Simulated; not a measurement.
Relaxation of TaS(NMe2)3 (C6H18N3STa) (charge 0, singlet) with RKS PBE-D4/def2-SVP.

Positions (Å) and forces (eV/Å) at steps 10, 11, 12, 13, 14, 15, 16, 17, 18, 19, 20 of 22:

```xyz
29
step=10 energy=-23347.7430 eV
Ta   -0.014    0.026    0.826    0.010    0.038   -0.018
S    -0.215   -0.072    3.026   -0.012    0.000    0.009
N     1.902   -0.060    0.277    0.011    0.012   -0.067
C     2.306    0.422   -1.038    0.009   -0.025    0.045
C     3.032   -0.484    1.094    0.014    0.005    0.009
H     2.992    1.300   -0.964   -0.025   -0.022   -0.005
H     1.427    0.731   -1.641    0.009    0.006    0.001
H     2.842   -0.373   -1.612   -0.016    0.026    0.019
H     2.685   -0.805    2.094    0.005    0.003   -0.015
H     3.573   -1.335    0.615   -0.013    0.019    0.014
H     3.767    0.346    1.226   -0.019   -0.022    0.001
N    -0.952    1.655    0.123   -0.055    0.112   -0.021
C    -1.281    1.749   -1.295    0.006   -0.012    0.068
C    -1.429    2.804    0.892    0.049   -0.087   -0.092
H    -2.383    1.870   -1.448    0.056    0.007   -0.004
H    -0.975    0.829   -1.839   -0.016    0.060    0.046
H    -0.777    2.621   -1.781   -0.037   -0.044    0.020
H    -1.161    2.693    1.961   -0.002   -0.009   -0.045
H    -0.982    3.757    0.513   -0.039   -0.058    0.021
H    -2.540    2.904    0.819    0.061    0.007   -0.006
N    -0.903   -1.551   -0.037   -0.013   -0.190   -0.006
C    -2.297   -1.798    0.324    0.097   -0.004   -0.017
C    -0.270   -2.679   -0.711   -0.081    0.107    0.069
H    -2.909   -2.029   -0.582    0.020   -0.003    0.040
H    -2.746   -0.901    0.805    0.043   -0.042   -0.016
H    -2.403   -2.647    1.044    0.004    0.043   -0.059
H     0.779   -2.438   -0.984   -0.082    0.006    0.030
H    -0.252   -3.592   -0.063   -0.014    0.070   -0.073
H    -0.817   -2.946   -1.649    0.031   -0.003    0.053
29
step=11 energy=-23347.7535 eV
Ta   -0.025    0.029    0.835   -0.041   -0.108    0.051
S    -0.254   -0.037    3.036    0.021    0.026   -0.034
N     1.891   -0.065    0.290    0.017    0.041    0.019
C     2.309    0.431   -1.013    0.000   -0.004    0.024
C     3.009   -0.488    1.123    0.010   -0.004   -0.015
H     2.987    1.312   -0.922    0.005    0.003   -0.002
H     1.436    0.744   -1.624    0.000   -0.007   -0.003
H     2.855   -0.354   -1.587    0.001   -0.002   -0.008
H     2.648   -0.821    2.113   -0.004   -0.002    0.002
H     3.565   -1.330    0.646   -0.003    0.001    0.001
H     3.737    0.344    1.277   -0.010   -0.002    0.000
N    -0.941    1.653    0.095   -0.025    0.068   -0.033
C    -1.296    1.733   -1.314   -0.020   -0.030    0.037
C    -1.383    2.821    0.848    0.021   -0.043   -0.008
H    -2.395    1.880   -1.449    0.024   -0.005   -0.007
H    -1.020    0.801   -1.851    0.002   -0.003    0.002
H    -0.784    2.585   -1.822    0.003    0.011   -0.009
H    -1.108    2.718    1.915   -0.006    0.007   -0.006
H    -0.922    3.756    0.452    0.004    0.000   -0.003
H    -2.491    2.945    0.782    0.000    0.007    0.008
N    -0.902   -1.573    0.006   -0.053   -0.061   -0.037
C    -2.279   -1.859    0.395    0.061    0.024    0.024
C    -0.289   -2.636   -0.772   -0.022    0.080    0.042
H    -2.919   -2.030   -0.504   -0.001   -0.007    0.034
H    -2.715   -1.004    0.958    0.027   -0.064   -0.024
H    -2.351   -2.761    1.052    0.005    0.055   -0.049
H     0.744   -2.359   -1.065   -0.033   -0.028    0.007
H    -0.238   -3.595   -0.197   -0.002    0.046   -0.028
H    -0.870   -2.844   -1.704    0.019    0.002    0.016
29
step=12 energy=-23347.7591 eV
Ta   -0.042    0.020    0.858    0.011    0.025   -0.071
S    -0.276    0.004    3.059    0.000    0.001   -0.005
N     1.878   -0.053    0.321    0.004   -0.018    0.035
C     2.303    0.447   -0.976   -0.011    0.014   -0.005
C     2.989   -0.485    1.159   -0.004    0.005   -0.003
H     2.977    1.331   -0.879    0.006    0.000    0.004
H     1.434    0.758   -1.593    0.008   -0.008    0.004
H     2.858   -0.334   -1.549    0.005   -0.005   -0.004
H     2.619   -0.833    2.141    0.004    0.003   -0.001
H     3.551   -1.319    0.676    0.001    0.000    0.001
H     3.712    0.347    1.333   -0.003    0.000    0.000
N    -0.924    1.643    0.071   -0.005   -0.011    0.041
C    -1.304    1.691   -1.331    0.000    0.000   -0.015
C    -1.327    2.838    0.800   -0.002    0.015   -0.012
H    -2.403    1.853   -1.451    0.001   -0.009   -0.008
H    -1.052    0.742   -1.850    0.001    0.007    0.013
H    -0.790    2.523   -1.870   -0.002   -0.015    0.006
H    -1.042    2.757    1.865    0.004    0.002    0.000
H    -0.849    3.753    0.375    0.002   -0.017    0.001
H    -2.432    2.989    0.746    0.005    0.002    0.007
N    -0.915   -1.580    0.025    0.010   -0.118   -0.075
C    -2.264   -1.919    0.465   -0.036   -0.033    0.072
C    -0.319   -2.576   -0.856   -0.119   -0.010    0.119
H    -2.947   -2.040   -0.413    0.032   -0.007    0.107
H    -2.686   -1.116    1.116    0.104   -0.160   -0.132
H    -2.282   -2.871    1.059   -0.020    0.148   -0.107
H     0.698   -2.267   -1.168   -0.010    0.006    0.018
H    -0.234   -3.577   -0.353   -0.019    0.159   -0.075
H    -0.931   -2.727   -1.781    0.032    0.023    0.089
29
step=13 energy=-23347.7641 eV
Ta   -0.044    0.021    0.850   -0.031   -0.017    0.053
S    -0.283    0.010    3.052    0.003    0.008   -0.034
N     1.879   -0.056    0.329    0.012    0.005    0.004
C     2.314    0.444   -0.965    0.007    0.004   -0.003
C     2.985   -0.483    1.177   -0.003    0.001    0.000
H     2.985    1.331   -0.862    0.002   -0.003    0.000
H     1.450    0.752   -1.589   -0.001   -0.002   -0.003
H     2.876   -0.335   -1.532    0.001    0.000   -0.002
H     2.609   -0.830    2.157    0.003    0.004   -0.007
H     3.553   -1.316    0.700    0.001    0.001    0.003
H     3.704    0.352    1.355   -0.004   -0.002   -0.001
N    -0.931    1.641    0.065    0.024    0.018    0.022
C    -1.316    1.679   -1.337    0.001    0.013   -0.015
C    -1.312    2.849    0.785   -0.006    0.000   -0.021
H    -2.414    1.846   -1.455    0.001   -0.007   -0.006
H    -1.070    0.725   -1.847   -0.002    0.005    0.009
H    -0.797    2.504   -1.885   -0.007   -0.013    0.003
H    -1.018    2.776    1.848    0.003   -0.003   -0.001
H    -0.826    3.753    0.346   -0.003   -0.016    0.003
H    -2.416    3.014    0.740    0.013   -0.001    0.002
N    -0.923   -1.580    0.028   -0.003   -0.098   -0.058
C    -2.257   -1.947    0.491    0.000   -0.012    0.026
C    -0.336   -2.549   -0.887   -0.085    0.027    0.100
H    -2.963   -2.053   -0.370    0.026   -0.018    0.065
H    -2.671   -1.169    1.172    0.079   -0.094   -0.089
H    -2.251   -2.913    1.059   -0.008    0.089   -0.075
H     0.673   -2.224   -1.213   -0.029    0.003    0.021
H    -0.231   -3.557   -0.410   -0.016    0.101   -0.051
H    -0.966   -2.683   -1.802    0.022    0.006    0.054
29
step=14 energy=-23347.7706 eV
Ta   -0.056    0.017    0.865    0.001    0.018   -0.041
S    -0.305    0.026    3.063   -0.004    0.005    0.014
N     1.870   -0.058    0.347    0.014    0.012   -0.002
C     2.312    0.436   -0.948   -0.004   -0.008    0.005
C     2.974   -0.471    1.203   -0.002   -0.001   -0.005
H     2.978    1.326   -0.846   -0.006   -0.004    0.000
H     1.450    0.734   -1.581    0.004   -0.001    0.005
H     2.883   -0.344   -1.506   -0.006    0.003    0.009
H     2.596   -0.814    2.184    0.003    0.000   -0.001
H     3.551   -1.305    0.735    0.000    0.003    0.006
H     3.687    0.369    1.379   -0.003   -0.003    0.000
N    -0.918    1.640    0.058   -0.004    0.008    0.002
C    -1.315    1.652   -1.341    0.008    0.003   -0.003
C    -1.275    2.867    0.758    0.005   -0.007   -0.017
H    -2.414    1.821   -1.455    0.008    0.001    0.004
H    -1.079    0.685   -1.833   -0.002    0.013    0.007
H    -0.796    2.460   -1.912   -0.009   -0.010    0.012
H    -0.971    2.810    1.820    0.002   -0.001   -0.009
H    -0.778    3.754    0.296   -0.012   -0.016    0.008
H    -2.377    3.048    0.722    0.020   -0.002   -0.005
N    -0.943   -1.577    0.037   -0.025   -0.077    0.009
C    -2.250   -2.004    0.528    0.038    0.000    0.004
C    -0.366   -2.488   -0.939   -0.017    0.064    0.046
H    -2.985   -2.089   -0.309    0.017   -0.022    0.015
H    -2.655   -1.273    1.258    0.037   -0.023   -0.027
H    -2.197   -2.994    1.045   -0.003    0.039   -0.048
H     0.626   -2.127   -1.281   -0.058   -0.008    0.028
H    -0.225   -3.511   -0.511   -0.011    0.029   -0.031
H    -1.022   -2.591   -1.838    0.009   -0.017    0.015
29
step=15 energy=-23347.7755 eV
Ta   -0.071    0.015    0.873    0.007    0.022    0.039
S    -0.333    0.060    3.069    0.000    0.000   -0.025
N     1.862   -0.055    0.374    0.007   -0.023    0.021
C     2.312    0.421   -0.923    0.006   -0.008   -0.013
C     2.962   -0.454    1.243   -0.015    0.006   -0.008
H     2.973    1.316   -0.828   -0.002    0.004   -0.007
H     1.455    0.706   -1.568    0.005    0.004    0.003
H     2.892   -0.364   -1.465   -0.004    0.005    0.002
H     2.579   -0.789    2.225   -0.001    0.000    0.000
H     3.548   -1.288    0.789   -0.003    0.003    0.003
H     3.669    0.393    1.417    0.000    0.000    0.000
N    -0.904    1.638    0.041    0.002   -0.022   -0.010
C    -1.317    1.629   -1.353    0.006    0.000   -0.005
C    -1.228    2.886    0.719    0.010    0.008    0.003
H    -2.414    1.805   -1.459    0.002    0.005    0.000
H    -1.094    0.650   -1.828   -0.001    0.013   -0.003
H    -0.795    2.421   -1.944   -0.008   -0.009    0.008
H    -0.912    2.844    1.779    0.000    0.000   -0.014
H    -0.717    3.753    0.234   -0.015   -0.014    0.010
H    -2.325    3.090    0.694    0.011    0.001   -0.008
N    -0.965   -1.585    0.062    0.052   -0.094   -0.102
C    -2.232   -2.085    0.584   -0.017   -0.055    0.088
C    -0.414   -2.410   -1.006   -0.054    0.001    0.111
H    -3.003   -2.139   -0.224    0.029   -0.025    0.050
H    -2.623   -1.418    1.384    0.086   -0.095   -0.117
H    -2.121   -3.111    1.024   -0.028    0.150   -0.084
H     0.551   -2.000   -1.375   -0.062   -0.002    0.052
H    -0.222   -3.459   -0.658   -0.042    0.141   -0.062
H    -1.111   -2.470   -1.880    0.030   -0.019    0.069
29
step=16 energy=-23347.7789 eV
Ta   -0.076    0.015    0.880   -0.008    0.022    0.001
S    -0.344    0.072    3.075   -0.002   -0.001   -0.011
N     1.859   -0.060    0.385   -0.007    0.016   -0.029
C     2.310    0.409   -0.916   -0.006   -0.015    0.013
C     2.956   -0.450    1.258    0.013   -0.004    0.009
H     2.970    1.304   -0.827   -0.001    0.001   -0.001
H     1.454    0.690   -1.564    0.003    0.002    0.004
H     2.890   -0.380   -1.453   -0.002    0.001    0.002
H     2.570   -0.779    2.241    0.001   -0.001    0.001
H     3.545   -1.286    0.811    0.001    0.000    0.004
H     3.660    0.399    1.428    0.003   -0.001    0.003
N    -0.901    1.634    0.033    0.013   -0.019   -0.006
C    -1.310    1.622   -1.362    0.002   -0.003    0.002
C    -1.216    2.888    0.704    0.004    0.013    0.002
H    -2.407    1.802   -1.471    0.000    0.002   -0.002
H    -1.090    0.642   -1.835    0.000    0.010   -0.001
H    -0.785    2.411   -1.953   -0.004   -0.008    0.006
H    -0.902    2.850    1.764    0.000    0.000   -0.007
H    -0.701    3.749    0.214   -0.009   -0.011    0.007
H    -2.313    3.098    0.676    0.006    0.001   -0.005
N    -0.971   -1.585    0.070   -0.032    0.102    0.134
C    -2.216   -2.118    0.606   -0.081   -0.062    0.132
C    -0.437   -2.365   -1.025    0.059   -0.174   -0.097
H    -3.006   -2.156   -0.185    0.034   -0.026    0.061
H    -2.595   -1.483    1.439    0.088   -0.108   -0.146
H    -2.081   -3.158    1.008   -0.033    0.163   -0.081
H     0.511   -1.930   -1.405   -0.045   -0.017    0.028
H    -0.220   -3.421   -0.711   -0.037    0.140   -0.076
H    -1.155   -2.415   -1.883    0.039   -0.025    0.051
29
step=17 energy=-23347.7834 eV
Ta   -0.082    0.018    0.886   -0.012   -0.010   -0.029
S    -0.359    0.086    3.079   -0.003    0.004    0.002
N     1.855   -0.060    0.399    0.006    0.011   -0.024
C     2.310    0.395   -0.905   -0.004   -0.011    0.020
C     2.949   -0.445    1.278    0.007   -0.003    0.005
H     2.973    1.290   -0.824    0.001   -0.001    0.000
H     1.456    0.674   -1.557    0.002    0.001    0.002
H     2.889   -0.400   -1.434   -0.001    0.001    0.001
H     2.561   -0.766    2.263    0.000    0.001   -0.001
H     3.539   -1.285    0.840   -0.001    0.001    0.002
H     3.655    0.404    1.444    0.000    0.000    0.001
N    -0.895    1.635    0.023    0.003    0.006    0.000
C    -1.303    1.616   -1.372    0.003    0.002    0.008
C    -1.204    2.895    0.685    0.002    0.003   -0.009
H    -2.399    1.800   -1.483    0.000   -0.002   -0.001
H    -1.085    0.635   -1.842    0.000    0.006    0.002
H    -0.776    2.402   -1.966   -0.002   -0.005    0.003
H    -0.892    2.862    1.746    0.001   -0.001   -0.002
H    -0.683    3.749    0.191   -0.003   -0.008    0.004
H    -2.299    3.112    0.654    0.005   -0.002   -0.002
N    -0.979   -1.583    0.081   -0.026    0.022    0.060
C    -2.198   -2.158    0.637   -0.028   -0.058    0.049
C    -0.465   -2.322   -1.057    0.014   -0.104   -0.033
H    -3.013   -2.183   -0.128    0.037   -0.017    0.048
H    -2.558   -1.562    1.504    0.068   -0.057   -0.105
H    -2.033   -3.207    0.993   -0.021    0.112   -0.053
H     0.463   -1.860   -1.455   -0.040   -0.001    0.033
H    -0.218   -3.381   -0.786   -0.031    0.108   -0.027
H    -1.207   -2.363   -1.894    0.024    0.002    0.047
29
step=18 energy=-23347.7870 eV
Ta   -0.093    0.022    0.885   -0.017    0.016    0.057
S    -0.383    0.115    3.074    0.006   -0.009   -0.027
N     1.850   -0.059    0.415    0.016   -0.002   -0.018
C     2.316    0.377   -0.891    0.000   -0.009    0.016
C     2.937   -0.440    1.306   -0.006   -0.002   -0.003
H     2.986    1.267   -0.817    0.002   -0.001   -0.001
H     1.468    0.658   -1.550    0.001    0.002   -0.002
H     2.889   -0.429   -1.410    0.000    0.005   -0.003
H     2.541   -0.750    2.291   -0.001    0.002   -0.002
H     3.526   -1.287    0.881   -0.003    0.003    0.002
H     3.646    0.408    1.468   -0.002    0.001   -0.001
N    -0.887    1.640    0.008    0.001    0.007    0.000
C    -1.295    1.615   -1.386    0.001    0.007    0.003
C    -1.187    2.907    0.661    0.006   -0.007   -0.004
H    -2.391    1.800   -1.499   -0.002   -0.003   -0.003
H    -1.079    0.631   -1.853    0.000   -0.003   -0.003
H    -0.765    2.396   -1.984   -0.001   -0.001   -0.003
H    -0.878    2.879    1.723    0.000   -0.001   -0.006
H    -0.657    3.753    0.163    0.000   -0.004    0.000
H    -2.280    3.133    0.624    0.002   -0.002   -0.001
N    -0.993   -1.585    0.096   -0.040   -0.059   -0.030
C    -2.169   -2.223    0.680    0.055   -0.027   -0.018
C    -0.508   -2.262   -1.098   -0.022   -0.031    0.043
H    -3.017   -2.242   -0.048    0.030   -0.018    0.028
H    -2.505   -1.676    1.585    0.050   -0.022   -0.063
H    -1.956   -3.280    0.980   -0.020    0.084   -0.040
H     0.387   -1.755   -1.519   -0.054   -0.007    0.049
H    -0.217   -3.322   -0.883   -0.030    0.086   -0.011
H    -1.287   -2.290   -1.900    0.026   -0.002    0.041
29
step=19 energy=-23347.7889 eV
Ta   -0.101    0.028    0.896    0.011   -0.035   -0.076
S    -0.389    0.112    3.084   -0.007    0.014    0.015
N     1.842   -0.062    0.421    0.000    0.013    0.010
C     2.313    0.372   -0.884   -0.006   -0.002    0.001
C     2.927   -0.444    1.314   -0.003   -0.006   -0.001
H     2.989    1.257   -0.808    0.001   -0.002    0.002
H     1.468    0.660   -1.544    0.006   -0.001    0.004
H     2.882   -0.437   -1.403   -0.001    0.002    0.001
H     2.528   -0.750    2.300    0.001   -0.001   -0.001
H     3.514   -1.294    0.893   -0.001    0.001    0.001
H     3.637    0.402    1.476   -0.001   -0.001   -0.001
N    -0.882    1.642    0.001   -0.009    0.013    0.011
C    -1.289    1.609   -1.394    0.001   -0.007    0.004
C    -1.178    2.914    0.645    0.001   -0.007   -0.008
H    -2.384    1.794   -1.509    0.001   -0.001    0.000
H    -1.072    0.623   -1.855    0.000    0.005    0.002
H    -0.758    2.386   -1.996    0.001    0.000    0.002
H    -0.871    2.891    1.707    0.002    0.004    0.005
H    -0.642    3.755    0.142    0.000    0.000    0.001
H    -2.269    3.145    0.605    0.002    0.003    0.002
N    -1.002   -1.577    0.103   -0.010   -0.078   -0.037
C    -2.152   -2.251    0.697    0.059    0.008   -0.020
C    -0.527   -2.227   -1.110   -0.026    0.038    0.080
H    -3.015   -2.270   -0.012    0.011   -0.016    0.012
H    -2.475   -1.733    1.621    0.023   -0.011   -0.031
H    -1.910   -3.309    0.963   -0.017    0.040   -0.019
H     0.349   -1.696   -1.538   -0.028   -0.005    0.026
H    -0.211   -3.282   -0.917   -0.020    0.038   -0.003
H    -1.320   -2.257   -1.897    0.010   -0.008    0.017
29
step=20 energy=-23347.7905 eV
Ta   -0.109    0.032    0.886   -0.004    0.009    0.030
S    -0.402    0.128    3.073    0.000    0.004   -0.008
N     1.838   -0.059    0.425    0.001   -0.001   -0.003
C     2.321    0.372   -0.876    0.003    0.002   -0.005
C     2.914   -0.452    1.325   -0.005    0.003   -0.002
H     3.007    1.249   -0.794   -0.002   -0.002    0.000
H     1.483    0.671   -1.540    0.002    0.001    0.003
H     2.884   -0.442   -1.393    0.000    0.001   -0.001
H     2.507   -0.756    2.307    0.000    0.000   -0.001
H     3.497   -1.306    0.905   -0.001   -0.002   -0.001
H     3.630    0.388    1.491    0.000   -0.002    0.001
N    -0.885    1.649   -0.009    0.008   -0.002   -0.007
C    -1.292    1.613   -1.403   -0.003   -0.001    0.001
C    -1.169    2.925    0.631   -0.002   -0.005   -0.004
H    -2.387    1.799   -1.519    0.001    0.001    0.000
H    -1.077    0.626   -1.861   -0.001    0.002    0.000
H    -0.759    2.387   -2.006   -0.001    0.000    0.000
H    -0.861    2.904    1.693    0.001    0.000    0.003
H    -0.627    3.760    0.125    0.000    0.000    0.000
H    -2.258    3.165    0.592    0.001    0.001    0.000
N    -1.010   -1.578    0.108   -0.018   -0.052   -0.016
C    -2.131   -2.286    0.715    0.028    0.012    0.016
C    -0.549   -2.204   -1.121   -0.002    0.035    0.046
H    -3.010   -2.309    0.028    0.008   -0.011    0.011
H    -2.438   -1.792    1.658    0.013   -0.019   -0.036
H    -1.862   -3.344    0.952   -0.016    0.034   -0.009
H     0.306   -1.647   -1.560   -0.011   -0.012    0.000
H    -0.207   -3.253   -0.946   -0.008    0.013   -0.013
H    -1.358   -2.241   -1.889    0.008   -0.011   -0.005
```

In the def2 sets Ta takes a core potential; there is no spin–orbit coupling. The relaxation made no stability test and no search for a lower SCF solution.

The PBE-D4/def2-SVP relaxation behind this (29 atoms in its input) needed 1.8 min (wall time) on one NVIDIA H100 GPU, with 2 threads of AMD EPYC 7R13. Launch command: `dft run in.yaml --threads 2 --pin off --events-out ev --progress --plain --max-ram 32768MiB --backend cuda --devices 0, --max-vram 18GiB`. The host and GPU were shared, and the program was a development build.
